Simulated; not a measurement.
Reactions of `N[SiH](F)N[SiH](N)F`.

Isolated molecules relaxed with PBE0-D4/def2-TZVP; ΔE leaves out vibrations. CCSD(T)/CBS is the MP2 limit (def2-TZVPP, def2-QZVPP) plus CCSD(T) − MP2 in def2-TZVPP, frozen cores. This one scheme is used for every species. Elements past krypton have def2 core potentials. For Ge, Sb, Sn outer-core shells are correlated without core-valence functions, which leaves a few kJ/mol of doubt a bond. Scalar relativity is left out up to krypton. Each species was taken in one conformer, which may not be the lowest.

Problem. Order these by ΔE at CCSD(T)/CBS, lowest first. (Estimate.)
A. `N[Si@H](F)N[Si@H](N)F` + `C[SiH](N)[GeH2][NH2]` → `C[Si@H](N)[Si@@H](N)F` + `[NH2][GeH2][NH][SiH](N)F`
B. `N[Si@H](F)N[Si@H](N)F` + H–F → `N[SiH](F)F` + `N[SiH](N)F`
C. `N[Si@H](F)N[Si@H](N)F` + `[OH][SbH2]` → `N[SiH](F)[O][SbH2]` + `N[SiH](N)F`
D. `N[Si@H](F)N[Si@H](N)F` + PH₃ → `N[SiH](F)P` + `N[SiH](N)F`
E. `N[Si@H](F)N[Si@H](N)F` + `N[Si](F)([SiH3])Cl` → `N[Si@H](F)N[Si@@H](N)Cl` + `N[Si](F)(F)[SiH3]`
F. `N[Si@H](F)N[Si@H](N)F` + `CS[SiH](N)F` → `N[Si@@H](F)S[Si@@H](N)F` + `CN[SiH](N)F`
G. `N[Si@H](F)N[Si@H](N)F` + `[OH][SnH3]` → `N[SiH](F)[O][SnH3]` + `N[SiH](N)F`
H. `N[Si@H](F)N[Si@H](N)F` + `OCF` → `N[SiH](F)OCF` + `N[SiH](N)F`

Solution. B (-17.7 kcal/mol), G (-14.9 kcal/mol), C (-12.9 kcal/mol), H (-6.9 kcal/mol), E (+0.5 kcal/mol), F (+8.8 kcal/mol), D (+14.4 kcal/mol), A (+18.1 kcal/mol).

Largest T1 diagnostic: 0.014, for `[OH][SbH2]`.

Wall-clock times of runs on species here (2 to 15 atoms): PBE0-D4/def2-TZVPP single point (21 runs), 0.15 to 19 s each on 2 to 4 threads, plus one NVIDIA H100 GPU for 6 of the runs; PBE0-D4/def2-TZVP vibrational analysis (13 runs), 1.2 s to 3.6 min each on 2 to 4 threads, plus one NVIDIA H100 GPU for one of the runs. They ran on various AMD EPYC, Arm Neoverse and Intel Xeon processors (where recorded). Some hosts and some GPUs were shared with other jobs. The program was a development build.
